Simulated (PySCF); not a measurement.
# Substituent effects on chemical shifts

Parent skeleton `[CH3:1][SiH:2]([SiH3:3])[C:4]#[N:5]`; one hydrogen on atom 2 is replaced by X. Hydrogens on one atom are averaged.

- coordinates at the GFN2-xTB level
- shielding tensors at PBE0/pcSseg-1 (GIAO)
- run in PySCF 2.14.0 with density-fitted response routines
- fast rotation and ring inversion assumed for equivalent nuclei, non-relativistic Hamiltonian, isolated molecule, a single conformation

Shifts are taken against calculated references (same method and geometry level): $^{13}$C (σref 186.93) and $^{29}$Si (σref 349.16) and $^{1}$H (σref 31.72) against TMS; NH3 for $^{15}$N (σref 267.73).

Four derivatives gave (δ, ppm):
```json
{"compound": "1", "C1": "0.3", "Si2": "-15.6", "Si3": "-116.9", "C4": "125.4", "N5": "363.7", "H(C1)": "0.72", "H(Si3)": "3.56"}
{"compound": "2", "C1": "3.4", "Si2": "-42.4", "Si3": "-110.7", "C4": "126.3", "N5": "364.9", "H(C1)": "0.71", "H(Si3)": "3.60"}
{"compound": "3", "C1": "-0.7", "Si2": "-60.9", "Si3": "-112.2", "C4": "128.3", "N5": "365.2", "H(C1)": "0.68", "H(Si3)": "3.67"}
{"compound": "4", "C1": "1.1", "Si2": "-22.5", "Si3": "-106.9", "C4": "126.7", "N5": "363.9", "H(C1)": "0.77", "H(Si3)": "3.59"}
```

Problem. Their substituents are 2-thienyl, CONH2, SCH3, SH. Which is which?

Solution. 1: X = SCH3 (CS[Si@](C)([SiH3])C#N); 2: X = 2-thienyl (C[Si@@]([SiH3])(C#N)c1cccs1); 3: X = CONH2 (C[Si@]([SiH3])(C#N)C(N)=O); 4: X = SH (C[Si@@]([SiH3])(S)C#N).

Experimental scales use liquid or dissolved standards, which lie at an offset from isolated NH3 (liquid NH3: subtract about 20 ppm). Unscaled 15N shifts of sp2 nitrogen come out 20 to 40 ppm too high even then.

Timing: 4 timed runs behind this (PBE0/pcSseg-1 NMR shielding; inputs of 13 to 19 atoms) took 36 s to 1.7 min of wall time each, on one thread of Arm Neoverse N1. The hosts were shared with other jobs, which can slow a run.
